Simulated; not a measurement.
Harmonic frequencies (cm⁻¹) at PBE0-D4/def2-TZVP from the program: 81, 254, 259, 525, 525, 609, 643, 729, 840, 854, 968, 1074, 1305, 1427, 1443, 1479, 2227, 2241, 3044, 3117, 3133.

**Question.** Which molecule is it?
A. `B1OC[SiH2]1`
B. `[SiH3]B1CO1`
C. `CB1O[SiH2]1`
D. `B[SiH2]C=O`

**Answer.** C.

Wall times of runs on species here: PBE0-D4/def2-TZVP vibrational analysis (4 runs), 90 s to 2.1 min each. They ran on 2 threads of Arm Neoverse V1 or Arm Neoverse V2. Shared hosts; development build.
